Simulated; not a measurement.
Results of a calculation; reference values are marked as such.
All-electron atom: Hs2+ in [Hg] 5f14 6p5.5 6d5.5 7s1 (fractional occupations, a model configuration).

Level of theory: Dirac Kohn-Sham, exchange-only LDA, spin-unpolarised, spherical densities, finite nucleus; open shells are shared between the two j in proportion to 2j + 1; Fermi nuclear charge, rms radius 5.97 fm (estimated from 0.836 A^(1/3) + 0.57 fm) (a radial shooting solver on a logarithmic mesh with Libxc functionals).

Energy parts (hartree):
| part | energy |
|---|---|
| total | -42826.9745 |
| kinetic | 58781.7540 |
| electron-nucleus | -116386.7078 |
| Hartree | 15397.4386 |
| exchange | -619.4593 |

Orbitals (lengths in bohr, moments of r in powers of bohr; r(max) is where P^2 peaks):
| orbital | occ. | eigenvalue (hartree) | <r^4> | r(max) | <r^2> | small-component weight |
|---|---|---|---|---|---|---|
| 1s1/2 | 2 | -6371.175 | 7.890e-08 | 0.005816 | 0.0001603 | 1.87e-01 |
| 2s1/2 | 2 | -1272.180 | 9.712e-06 | 0.03717 | 0.002292 | 4.58e-02 |
| 2p1/2 | 2 | -1237.676 | 5.163e-06 | 0.02482 | 0.001499 | 4.64e-02 |
| 2p3/2 | 4 | -913.4619 | 0.00001386 | 0.03612 | 0.002648 | 3.59e-02 |
| 3s1/2 | 2 | -337.5633 | 0.0003478 | 0.1064 | 0.01505 | 1.60e-02 |
| 3p1/2 | 2 | -320.8165 | 0.0002828 | 0.09712 | 0.01320 | 1.61e-02 |
| 3p3/2 | 4 | -243.1027 | 0.0005765 | 0.1191 | 0.01918 | 1.30e-02 |
| 3d3/2 | 4 | -216.6781 | 0.0003496 | 0.09030 | 0.01409 | 1.29e-02 |
| 3d5/2 | 6 | -202.7808 | 0.0004210 | 0.09580 | 0.01562 | 1.22e-02 |
| 4s1/2 | 2 | -94.62502 | 0.006599 | 0.2357 | 0.06791 | 6.18e-03 |
| 4p1/2 | 2 | -86.53603 | 0.006406 | 0.2300 | 0.06613 | 6.11e-03 |
| 4p3/2 | 4 | -64.72268 | 0.01189 | 0.2708 | 0.09068 | 4.90e-03 |
| 4d3/2 | 4 | -52.03059 | 0.01143 | 0.2568 | 0.08667 | 4.68e-03 |
| 4d5/2 | 6 | -48.37218 | 0.01332 | 0.2675 | 0.09380 | 4.43e-03 |
| 4f5/2 | 6 | -31.66075 | 0.01130 | 0.2197 | 0.08155 | 4.08e-03 |
| 4f7/2 | 8 | -30.60131 | 0.01214 | 0.2243 | 0.08472 | 3.97e-03 |
| 5s1/2 | 2 | -23.98176 | 0.09893 | 0.4719 | 0.2666 | 2.29e-03 |
| 5p1/2 | 2 | -20.44393 | 0.1097 | 0.4775 | 0.2786 | 2.18e-03 |
| 5p3/2 | 4 | -14.36435 | 0.2052 | 0.5558 | 0.3810 | 1.70e-03 |
| 5d3/2 | 4 | -9.19468 | 0.2853 | 0.5784 | 0.4395 | 1.46e-03 |
| 5d5/2 | 6 | -8.31774 | 0.3380 | 0.6015 | 0.4779 | 1.36e-03 |
| 6s1/2 | 2 | -4.52416 | 1.950 | 0.9554 | 1.175 | 6.27e-04 |
| 6p1/2 | 1.83333 | -3.32900 | 2.747 | 1.012 | 1.376 | 5.36e-04 |
| 5f5/2 | 6 | -2.35454 | 0.9552 | 0.6647 | 0.7367 | 9.15e-04 |
| 6p3/2 | 3.66667 | -2.18938 | 6.165 | 1.213 | 2.047 | 3.63e-04 |
| 5f7/2 | 8 | -2.18865 | 1.069 | 0.6785 | 0.7762 | 8.75e-04 |
| 6d3/2 | 2.2 | -0.87706 | 23.72 | 1.506 | 3.796 | 1.94e-04 |
| 7s1/2 | 1 | -0.85033 | 70.52 | 2.234 | 6.972 | 1.05e-04 |
| 6d5/2 | 3.3 | -0.79169 | 30.68 | 1.596 | 4.310 | 1.70e-04 |

The highest occupied level is 6d5/2 at -21.543 eV. Summed over all electrons, <r^2> = 62.80 bohr^2, which gives a Langevin (diamagnetic) susceptibility term of -49.7 x 10^-6 cm^3/mol. The density falls to 0.001 e/bohr^3 at r = 4.02 bohr. The electron density at the nucleus is 2.448e+07 e/bohr^3.

The calculation behind this took 0.26 s on one thread (processor not recorded).
